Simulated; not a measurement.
Reactions of CH₈AsNSi (`CN([SiH3])[AsH2]`).

Program: an electronic-structure code. Geometries: PBE0-D4/def2-TZVP. ΔE: electronic, gas phase. CCSD(T)/CBS adds triple-zeta CCSD(T) − MP2 to the extrapolated MP2 energy (def2 sets, frozen cores). This one scheme is used for every species. DFT in def2-TZVPP. Elements past krypton have def2 core potentials. For As, Ge, In outer-core shells are correlated without core-valence functions, which leaves a few kJ/mol of doubt a bond. Scalar relativity is left out up to krypton. One conformer a species, not always the lowest.

| reaction | PBE-D4 (kJ/mol) | CCSD(T)/CBS(def2) (kJ/mol) |
| --- | --- | --- |
| `CN([SiH3])[AsH2]` + `O[SiH3]` → `[SiH3]O[AsH2]` + `CN[SiH3]` | -3 | 0 |
| `CN([SiH3])[AsH2]` + `S[S][GeH3]` → `[GeH3][S]S[AsH2]` + `CN[SiH3]` | -63 | -53 |
| `CN([SiH3])[AsH2]` + `[NH2][InH][OH]` → `C[NH][InH][OH]` + `[SiH3]N[AsH2]` | 5 | 4 |
| `CN([SiH3])[AsH2]` + `NC(=O)[SiH2]Cl` → `CNC(=O)[SiH2]Cl` + `[SiH3]N[AsH2]` | -21 | -22 |
| `CN([SiH3])[AsH2]` + `C[SiH2]C[SiH2]O` → `C[SiH2]C[AsH2]` + `CN([SiH3])[SiH2]O` | -60 | -67 |
| `CN([SiH3])[AsH2]` + NH₃ → `N[AsH2]` + `CN[SiH3]` | 12 | 16 |
| `CN([SiH3])[AsH2]` + `CB1CC1` → `[AsH2]CB1CC1` + `CN[SiH3]` | -23 | -20 |
| `CN([SiH3])[AsH2]` + `Cl[SiH2][SiH]1CO1` → `[AsH2][SiH]1CO1` + `CN([SiH3])[SiH2]Cl` | -130 | -142 |
| `CN([SiH3])[AsH2]` + `CNC[SiH2]Cl` → `CNC[AsH2]` + `CN([SiH3])[SiH2]Cl` | -78 | -86 |
| `CN([SiH3])[AsH2]` + `CC[SiH3]` → `[SiH3]CC[AsH2]` + `CN[SiH3]` | 0 | 0 |

Largest T1 diagnostic: 0.016, for `[NH2][InH][OH]`.

Wall times of runs on species here (4 to 15 atoms): PBE-D4/def2-TZVPP single point (25 runs), 1.1 to 10 s each on 2 to 4 threads, plus one NVIDIA H100 GPU for 4 of the runs; PBE0-D4/def2-TZVP vibrational analysis (12 runs), 7.5 s to 3.4 min each on 2 to 4 threads. They ran on various AMD EPYC, Arm Neoverse and Intel Xeon processors (where recorded). Some hosts and some GPUs were shared with other jobs. The program was a development build.
